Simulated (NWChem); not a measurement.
```
                 SMILES        formula       geometry optimised at
-  --------------------  -------------  --------------------------
A        N[SiH2][SiH2]O        Si2NH7O         PBE-D3(BJ)/def2-SVP
B  [CH3][Al]([CH3])[Cl]       C2H6AlCl  B3LYP/6-31G* (spherical d)
C              C1CCCCC1          C6H12  B3LYP/6-31G* (spherical d)
D             [Ge]=[Te]  GeTe, singlet         PBE-D3(BJ)/def2-SVP
```

Task: Rank by dipole moment, lowest first, as NWChem gives it at HCTH/407/def2-SVP; def2 core potentials past Kr. Flexible species stand in one conformer each, which need not be the lowest.

Result: C (0.00 D), D (1.00 D), A (1.36 D), B (2.06 D)
